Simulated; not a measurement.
The silver ion Ag3+, configuration [Ar] 3d10 4s1 4p6 4d8 5d1 (not the ground configuration). All-electron calculation, Dirac Kohn-Sham, PBE, spin-unpolarised, spherical densities, point nucleus; open shells fill j = l - 1/2 first. Program: a radial shooting solver on a logarithmic mesh with Libxc functionals.

Spin-orbit splittings of the eigenvalues, e(l+1/2) - e(l-1/2), with zeta = 2 splitting/(2l+1) and mean radii in bohr:

2p: occ. 6; splitting (eV) 175.4; zeta (eV) 116.9; <r> j=l-1/2 0.1141; <r> j=l+1/2 0.1192
3p: occ. 6; splitting (eV) 30.97; zeta (eV) 20.65; <r> j=l-1/2 0.3598; <r> j=l+1/2 0.3707
3d: occ. 10; splitting (eV) 6.240; zeta (eV) 2.496; <r> j=l-1/2 0.3434; <r> j=l+1/2 0.3469
4p: occ. 6; splitting (eV) 5.388; zeta (eV) 3.592; <r> j=l-1/2 0.9539; <r> j=l+1/2 0.9813
4d: occ. 8; splitting (eV) 0.7386; zeta (eV) 0.2954; <r> j=l-1/2 1.185; <r> j=l+1/2 1.196
5d: occ. 1; splitting (eV) 0.08535; zeta (eV) 0.03414; <r> j=l-1/2 3.549; <r> j=l+1/2 3.569

Run time: the calculation behind this took 0.15 s (wall time) on one thread (processor not recorded).
